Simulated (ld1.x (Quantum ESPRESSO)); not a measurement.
# Logarithmic derivatives: Hg, ultrasoft

ld1.x (Quantum ESPRESSO) 7.5 input, shortened:

```
&input
   title='Hg', zed=80., rel=1, dft='PZ', iswitch=3,
   config='[Xe] 4f14 5d10 6s2 6p0'
 /
 &inputp
   pseudotype=3, tm=.true., lloc=-2, rcloc=1.90,
   nlcc=.false.,
   which_augfun='PSQ', rmatch_augfun_nc=.true.
 /
6
6S  1  0   2.00   0.00  2.20  2.35  0.0
6S  1  0   0.00   0.95  2.20  2.35  0.0
5P  2  1   6.00   0.00  1.50  2.00  0.0
6P  3  1   0.00   0.00  1.50  2.00  0.0
5D  3  2  10.00   0.00  1.15  1.50  0.0
5D  3  2   0.00   1.95  1.15  1.50  0.0
 &test
   configts(1)='5p6 5d10 6s2 6p0'
 /
```

The phase is arctan(r·u′/u) with u = r·R(r), unwrapped; energies in Ry, scanned from -7 to 5 Ry. A pole is an energy at which the radial function vanishes at the test radius. The pseudo phase is shifted by a multiple of π to meet the all-electron one at the reference energy, and phase errors are pseudo minus all-electron; the curves can meet again beyond the range given. Levels narrower than the energy grid can be missing from the lists of poles.

Q: For each channel, where are the poles, and over which energies does the pseudopotential scatter like the atom?

A:

| channel | radius (bohr) | reference energy (Ry) | poles, all-electron | poles, pseudo | unbroken range about the reference energy with phases within 0.05 rad | phase error 1 Ry above the reference energy (rad) |
| --- | --- | --- | --- | --- | --- | --- |
| s | 2.55 | -0.52 | 1.44 | 1.44, 4.97 | below 4.1 | +0.000 |
| p | 2.55 | -0.09 | -4.88, 3.25 | -4.88, 3.21 | the whole range | -0.001 |
| d | 2.55 | -0.74 | -0.43 | -0.43 | the whole range | +0.000 |

Phases in the d channel:

```json
{"E (Ry)": "-7.00", "all-electron": "1.422", "pseudo": "1.422"}
{"E (Ry)": "-6.74", "all-electron": "1.419", "pseudo": "1.419"}
{"E (Ry)": "-6.48", "all-electron": "1.416", "pseudo": "1.416"}
{"E (Ry)": "-6.22", "all-electron": "1.413", "pseudo": "1.413"}
{"E (Ry)": "-5.96", "all-electron": "1.410", "pseudo": "1.410"}
{"E (Ry)": "-5.70", "all-electron": "1.406", "pseudo": "1.406"}
{"E (Ry)": "-5.44", "all-electron": "1.402", "pseudo": "1.402"}
{"E (Ry)": "-5.18", "all-electron": "1.397", "pseudo": "1.397"}
{"E (Ry)": "-4.92", "all-electron": "1.393", "pseudo": "1.393"}
{"E (Ry)": "-4.66", "all-electron": "1.388", "pseudo": "1.388"}
{"E (Ry)": "-4.40", "all-electron": "1.382", "pseudo": "1.382"}
{"E (Ry)": "-4.14", "all-electron": "1.376", "pseudo": "1.376"}
{"E (Ry)": "-3.88", "all-electron": "1.369", "pseudo": "1.369"}
{"E (Ry)": "-3.62", "all-electron": "1.361", "pseudo": "1.361"}
{"E (Ry)": "-3.36", "all-electron": "1.351", "pseudo": "1.351"}
{"E (Ry)": "-3.10", "all-electron": "1.341", "pseudo": "1.341"}
{"E (Ry)": "-2.84", "all-electron": "1.328", "pseudo": "1.328"}
{"E (Ry)": "-2.58", "all-electron": "1.313", "pseudo": "1.313"}
{"E (Ry)": "-2.32", "all-electron": "1.294", "pseudo": "1.294"}
{"E (Ry)": "-2.06", "all-electron": "1.268", "pseudo": "1.268"}
{"E (Ry)": "-1.80", "all-electron": "1.230", "pseudo": "1.230"}
{"E (Ry)": "-1.54", "all-electron": "1.167", "pseudo": "1.167"}
{"E (Ry)": "-1.28", "all-electron": "1.034", "pseudo": "1.034"}
{"E (Ry)": "-1.02", "all-electron": "0.542", "pseudo": "0.542"}
{"E (Ry)": "-0.76", "all-electron": "-1.081", "pseudo": "-1.081"}
{"E (Ry)": "-0.50", "all-electron": "-1.524", "pseudo": "-1.524"}
{"E (Ry)": "-0.24", "all-electron": "-1.656", "pseudo": "-1.656"}
{"E (Ry)": "0.02", "all-electron": "-1.728", "pseudo": "-1.728"}
{"E (Ry)": "0.28", "all-electron": "-1.780", "pseudo": "-1.780"}
{"E (Ry)": "0.54", "all-electron": "-1.827", "pseudo": "-1.827"}
{"E (Ry)": "0.80", "all-electron": "-1.877", "pseudo": "-1.877"}
{"E (Ry)": "1.06", "all-electron": "-1.934", "pseudo": "-1.933"}
{"E (Ry)": "1.32", "all-electron": "-2.006", "pseudo": "-2.005"}
{"E (Ry)": "1.58", "all-electron": "-2.104", "pseudo": "-2.104"}
{"E (Ry)": "1.84", "all-electron": "-2.250", "pseudo": "-2.250"}
{"E (Ry)": "2.10", "all-electron": "-2.485", "pseudo": "-2.485"}
{"E (Ry)": "2.36", "all-electron": "-2.867", "pseudo": "-2.867"}
{"E (Ry)": "2.62", "all-electron": "-3.378", "pseudo": "-3.378"}
{"E (Ry)": "2.88", "all-electron": "-3.821", "pseudo": "-3.821"}
{"E (Ry)": "3.14", "all-electron": "-4.103", "pseudo": "-4.104"}
{"E (Ry)": "3.40", "all-electron": "-4.275", "pseudo": "-4.275"}
{"E (Ry)": "3.66", "all-electron": "-4.385", "pseudo": "-4.385"}
{"E (Ry)": "3.92", "all-electron": "-4.461", "pseudo": "-4.461"}
{"E (Ry)": "4.18", "all-electron": "-4.516", "pseudo": "-4.516"}
{"E (Ry)": "4.44", "all-electron": "-4.559", "pseudo": "-4.559"}
{"E (Ry)": "4.70", "all-electron": "-4.593", "pseudo": "-4.593"}
{"E (Ry)": "4.96", "all-electron": "-4.620", "pseudo": "-4.620"}
```

The calculation behind this took 2.3 s of wall time on one thread (processor not recorded).
